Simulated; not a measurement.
The americium ion Am4+, 91 electrons, occupied as [Rn] 5f5. All-electron calculation, non-relativistic Kohn-Sham, exchange-only LDA, spin-polarised, spherical densities, point nucleus; open shells are filled with parallel spins first (spin-orbit coupling, left out, can overturn this in heavy ions); relativity is left out, which matters for an element this heavy. Program: a radial shooting solver on a logarithmic mesh with Libxc functionals.

Radial electron density D(r) = 4 pi r^2 rho(r):

r (bohr),D(r) (e/bohr),spin D(r)
0.0011,7.632,-0.00000515
0.001467,12.66,-0.00000854
0.001972,20.80,-0.0000140
0.002652,33.05,-0.0000222
0.003536,49.73,-0.0000334
0.004755,71.46,-0.0000480
0.006393,95.11,-0.0000647
0.008526,114.4,-0.0000823
0.01146,123.4,-0.000110
0.01541,119.7,-0.000187
0.02056,114.8,-0.000426
0.02764,128.0,-0.00108
0.03716,160.5,-0.00222
0.04956,177.9,-0.00120
0.06663,161.1,0.0196
0.08958,155.4,0.127
0.1195,173.8,0.449
0.1606,146.2,1.05
0.216,115.7,1.46
0.288,130.8,0.909
0.3873,90.20,-0.00295
0.5207,44.79,1.12
0.6945,42.22,4.12
0.9337,26.93,5.46
1.255,13.75,3.76
1.674,8.463,1.46
2.251,3.036,0.232
3.026,0.4291,0.00404
4.036,0.02067,-0.000958
5.427,0.0002090,-0.0000213

D(r) has 5 maxima, at r = 0.0119, 0.0492, 0.122, 0.288, 0.646 bohr, and minima at 0.0202, 0.0807, 0.213, 0.582 bohr, inside which lie 1.90, 11.41, 31.03, 62.70 electrons.

Time and hardware: the run behind this took 0.26 s of wall time on one thread (processor not recorded).
